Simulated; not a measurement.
Values are calculated unless marked as measured or tabulated.
Species: Br31+. Configuration: [He] 2s2 (the NIST ground configuration).

Code: a radial shooting solver on a logarithmic mesh with Libxc functionals. Model: Dirac Kohn-Sham, B86b exchange with PBE correlation, spin-unpolarised, spherical densities, point nucleus.

Energy parts (eV):
| part | energy |
|---|---|
| total | -40895.989 |
| kinetic | 42341.478 |
| electron-nucleus | -84723.692 |
| Hartree | 2275.024 |
| exchange-correlation | -788.798 |

Orbitals (lengths in bohr, moments of r in powers of bohr; r(90%) holds 90 % of the orbital's charge):
| orbital | occ. | eigenvalue (eV) | r(90%) |
|---|---|---|---|
| 1s1/2 | 2 | -15736.53 | 0.0759 |
| 2s1/2 | 2 | -3681.383 | 0.268 |
| 2p1/2 | 0 | -3601.434 | 0.238 |
| 2p3/2 | 0 | -3542.235 | 0.242 |
| 3s1/2 | 0 | -1575.428 | 0.583 |

The highest occupied level is 2s1/2 at -3681.4 eV. For comparison, the ionisation energy in NIST's Atomic Spectra Database is 3735 eV (semi-empirical). In exact Kohn-Sham theory the highest level is minus the ionisation energy, but local and semilocal functionals leave it too shallow, through self-interaction and a potential that decays too fast; potentials with the right tail come closer. Summed over all electrons, <r^2> = 0.07662 bohr^2, which gives a Langevin (diamagnetic) susceptibility term of -0.0607 x 10^-6 cm^3/mol.

Time and hardware: the calculation behind this took 0.03 s of wall time on one thread (processor not recorded).
